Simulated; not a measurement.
Reaction (ligand exchange at a B–C bond): `CBC[SiH2]F` + `N[SiH](O)F` → `CBO[SiH](N)F` + `C[SiH2]F`

Program: an electronic-structure code. Geometries: PBE0-D4/def2-TZVP. ΔE: electronic, gas phase. CCSD(T)/CBS adds triple-zeta CCSD(T) − MP2 to the extrapolated MP2 energy (def2 sets, frozen cores). This one scheme is used for every species. Functionals use def2-TZVPP. B3LYP here is the variant with VWN-RPA as its local correlation; programs differ in this. Each species was taken in one conformer, which may not be the lowest.

(1) Is it downhill or uphill in electronic energy at CCSD(T)/CBS, and by how much? (An estimate is asked.)

(2) What do these levels give: PBE-D4, B3LYP-D4, ωB97M-V, B2PLYP, r2SCAN, HF/def2-TZVPP, MP2/def2-TZVPP, SCS-MP2/def2-TZVPP, HF/def2-QZVPP, SCS-MP2/def2-QZVPP, MP2/CBS(def2), CCSD/CBS(def2)? (Estimate.)

Largest T1 diagnostic among the species: 0.012.

## Answers

(1) The calculation gave: Downhill: ΔE = -117.9 kJ/mol.

(2) The program gave: PBE-D4 -112.0, B3LYP-D4 -123.1, ωB97M-V -118.8, B2PLYP -124.7, r2SCAN -117.9, HF/def2-TZVPP -135.8, MP2/def2-TZVPP -117.9, SCS-MP2/def2-TZVPP -121.9, HF/def2-QZVPP -136.9, SCS-MP2/def2-QZVPP -121.4, MP2/CBS(def2) -116.0, CCSD/CBS(def2) -119.5 kJ/mol.

The D4 term adds +3.4 kJ/mol with B3LYP and +1.8 kJ/mol with PBE0; it sums over pairs of atoms, weighted by their polarisabilities, and B3LYP, whose exchange is more repulsive, gets the larger term. In def2-TZVPP, CCSD(T) changes the Hartree–Fock value by +16.0 kJ/mol (the triples alone add +1.6 kJ/mol) and MP2 changes it by +18.0 kJ/mol.

Wall times of runs on species here (8 to 13 atoms): PBE0-D4/def2-TZVPP single point (4 runs), 2.1 to 3.7 s each on 2 to 4 threads, plus one NVIDIA H100 GPU for one of the runs; PBE0-D4/def2-TZVP vibrational analysis (3 runs), 59 s to 3.2 min each on 2 to 4 threads. They ran on AMD EPYC 7R13 or Arm Neoverse V1. The hosts and some GPUs were shared, so the times are rough. The program was a development build.
